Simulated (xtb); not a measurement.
HBr, charge -1, doublet, at the geometry of the source list (a state made from the parent by changing its charge; the spin is typed, not shown lowest). Base run: GFN2-xTB run with xtb.

xtb was given this input:
```
$ xtb mol.xyz --gfn 2 --chrg -1 --uhf 1 --json

# file mol.xyz
2

Br     0.70040000     0.00000000     0.00000000
H     -0.70040000     0.00000000     0.00000000
```

Each row names what was changed in the base input (with any setting that the change needs).

```tsv
change	ΔE vs base (eV)	SCF cycles
base	0.00	10
charge = -1; multiplicity = 4	11.17	12
charge = 1; multiplicity = 2	17.08	9
charge = 0; multiplicity = 1	0.31	9
charge = 0; multiplicity = 3	7.75	10
charge = -1; multiplicity = 6	21.27	15
charge = -2; multiplicity = 1	7.76	10
```

All states are at the same geometry, so the differences are vertical. In GFN-xTB differences between charges lack an empirical shift and aren't ionisation energies, and spin states lack spin polarisation.
